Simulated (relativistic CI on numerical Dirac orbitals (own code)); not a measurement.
# Energy levels of Es IX

Method of calculation: Dirac-Coulomb-Breit CI, orbitals from a KLI potential per configuration, QED by a radiative potential, unscaled Slater integrals (own radial code, finite nucleus).

CI space (outside the closed core [Rn]): 5f⁵, 5f⁴6d, 5f⁴7s, 5f³7s², 5f²6d7s². Double excitations out of closed p, d and f shells are left out; levels of such configurations are missing from the list, as are those of other unlisted configurations, and high levels can miss mixing partners.

The lowest level is 5f⁵ ⁶H°5/2, with 57 % of that term; Hund's rules for 5f⁵ give ⁶H° with J = 5/2, in agreement.

```
No.  Configuration  Term     J  E (cm⁻¹)   %  Next component (%)  Lifetime (s)
  1            5f⁵   ⁶H°   5/2       0.0  57              30 ⁴G°              
  2            5f⁵   ⁶H°   7/2    8397.7  75              19 ⁴G°      2.58e-02
  3            5f⁵   ⁶F°   5/2   14613.5  37              19 ⁴F°      2.18e-02
  4            5f⁵   ⁶H°   9/2   15272.1  82               8 ⁴G°      3.60e-02
  5            5f⁵   ⁶F°   3/2   15361.9  61              22 ⁴F°      5.71e-02
  6            5f⁵   ⁶F°   1/2   16598.0  76              19 ⁴D°      4.29e+00
  7            5f⁵   ⁶H°  11/2   20526.8  73              13 ⁴I°      8.67e-02
  8            5f⁵   ⁶F°   7/2   21918.2  60              19 ⁴F°      3.06e-02
  9            5f⁵   ⁶H°  13/2   24408.3  56              24 ⁴I°      3.00e-01
 10            5f⁵   ⁴I°  15/2   24910.6  23              20 ⁶H°      3.95e+02
 11            5f⁵   ⁶F°   9/2   28138.0  66              12 ⁴F°      7.55e-02
 12            5f⁵   ⁶F°   5/2   30131.2  43              18 ²F°      4.15e-03
 13            5f⁵   ⁴M°  15/2   32660.5  37              36 ⁶H°      3.14e-02
 14            5f⁵   ⁶F°  11/2   33459.6  53              24 ⁴G°      6.42e-02
 15            5f⁵   ⁴F°   3/2   33897.7  68              24 ⁶F°      6.02e-03
 16            5f⁵   ⁴I°   9/2   35239.4  58              20 ²H°      6.29e-03
 17            5f⁵   ⁴L°  13/2   35693.2  46              22 ⁶H°      1.62e-02
 18            5f⁵   ⁴K°  11/2   35867.1  46              15 ⁴I°      1.05e-02
 19            5f⁵   ⁴P°   5/2   37123.5  32              22 ⁶P°      6.90e-03
 20            5f⁵   ⁴G°   7/2   39038.3  43              18 ⁶F°      6.04e-03
 21            5f⁵   ⁴M°  17/2   40119.7  64              17 ⁴L°      1.88e-02
 22            5f⁵   ²P°   1/2   40995.4  67              15 ⁴D°      6.18e-03
 23            5f⁵   ⁶P°   3/2   43152.4  48              36 ⁴P°      2.21e-02
 24            5f⁵   ⁴G°   9/2   45082.7  46              30 ⁴H°      1.68e-02
 25            5f⁵   ⁴L°  15/2   45346.7  48              29 ⁴K°      1.95e-02
 26            5f⁵   ⁴M°  19/2   46251.3  59              18 ²N°      1.51e-01
 27            5f⁵   ²G°   7/2   46432.5  35              35 ⁴H°      6.56e-03
 28            5f⁵   ⁴F°   5/2   47521.7  51              29 ⁴G°      4.52e-03
 29            5f⁵   ⁴I°   9/2   47767.5  27              21 ²G°      6.58e-03
 30            5f⁵   ⁴H°  11/2   47799.7  35              19 ⁴I°      2.11e-02
```

Energies count from the lowest computed level; ° marks odd parity; lifetimes are radiative, by E1, M1, E2 decay to levels of this space only.

The mean weight of the leading LS term, summed over parents, in these 30 levels is 52 %, and that of the leading jj configuration (from the same eigenvectors) 59 %.

At this charge configurations can still be misplaced by up to about 7 % of their energy. Terms inside the open d or f shell come out 10 to 20 % too wide with unscaled integrals. Levels and lines within the n = 5 or 6 shells can be off by up to 10 % or somewhat more, and those that change n by about 2 %, since core polarisation is missing.

LS names give the leading component of a level, which can be under half, so a name can repeat, a term be missing and a line seem to break the LS rules.

Cost: the calculation behind this took 0.93 s of wall time on one thread of AMD EPYC 9R45 (Zen 5). The host was shared with other jobs.
